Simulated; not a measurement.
Neutral thorium inside a hard spherical wall (all orbitals vanish at R), configuration held at [Rn] 6d2 7s2 and not refilled when levels cross. All-electron calculation, scalar-relativistic Kohn-Sham, PBEsol, spin-polarised, spherical densities, finite nucleus; open shells are filled with parallel spins first (spin-orbit coupling, left out, can overturn this in heavy ions); Fermi nuclear charge, rms radius 5.7848 fm. Program: a radial shooting solver on a logarithmic mesh with Libxc functionals. Eigenvalues in eV for spin up, with the zero of energy where the potential of the charges vanishes at infinity; a dash marks a level that is unbound or too diffuse for the functional's potential to be trusted. A positive occupied level is held by the wall or, in an anion where self-interaction has pushed it up, behind a barrier. The pressure on the wall is -dE/dV.

| R (bohr) | E (hartree) | kinetic (hartree) | e(6s) | e(6p) | e(7s) | e(6d) | e(7p, empty) | e(7d, empty) | pressure (GPa) |
|---|---|---|---|---|---|---|---|---|---|
| free | -26426.9346 | 30766.094 | -45.963 | -23.586 | -4.738 | -3.475 | -1.372 | - | 0 |
| 20 | -26426.9346 | 30766.094 | -45.963 | -23.586 | -4.738 | -3.475 | -1.372 | - | < 0.0001 |
| 10 | -26426.9323 | 30766.117 | -45.825 | -23.452 | -4.633 | -3.359 | -1.058 | 2.951 | 0.0575 |
| 7 | -26426.8825 | 30766.433 | -44.571 | -22.262 | -3.482 | -2.295 | 1.145 | 8.717 | 2.56 |
| 4 | -26425.4811 | 30772.555 | -35.097 | -13.500 | 13.833 | 8.611 | 27.193 | 49.735 | 278 |
| 3.5 | -26424.0416 | 30778.439 | -29.812 | -8.092 | 27.885 | 16.397 | 45.887 | 74.538 | 800 |
| 3 | -26420.7146 | 30791.197 | -20.700 | 2.271 | 55.890 | 31.546 | 80.871 | 118.24 | 2610 |

Run times: 7 timed runs behind this needed 0.22 to 0.27 s of wall time each (median 0.26 s), on one thread (processor not recorded).
